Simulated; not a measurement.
Basis-set extrapolation for C2H9BSSi (PBE0-D4/def2-TZVP geometry, frozen core). Multiplicity 1, RHF reference.

```tsv
	def2-TZVPP	def2-QZVPP
HF	-792.138598	-792.163602
MP2 correlation	-0.781539	-0.835074
CCSD(T) correlation	-0.884611	not run
```

Energies in hartree. Use E(X) = E(∞) + A·exp(−7.88·√X) for Hartree–Fock and E(X) = E(∞) + B·X^(−2.97) for correlation, with X = 3 and 4, and add CCSD(T) minus MP2 of the smaller set to the MP2 limit.

Q: What is the CCSD(T) energy at the basis-set limit?

A: HF limit: -792.163602 + (-0.025004) × 0.13774 = -792.16705. MP2 limit: -0.835074 + (-0.053535) × 0.74074 = -0.87473. Higher-order term: -0.884611 − (-0.781539) = -0.10307. Total: -793.14485 hartree, 319.4 kJ/mol below CCSD(T)/def2-TZVPP.

Wall-clock times of runs on this molecule (14 atoms): PBE0-D4/def2-TZVPP single point, 4.5 s; CCSD(T)/def2-TZVPP single point, 14 min. They ran on 4 threads of Arm Neoverse V2. The hosts were shared, and the program was a development build.
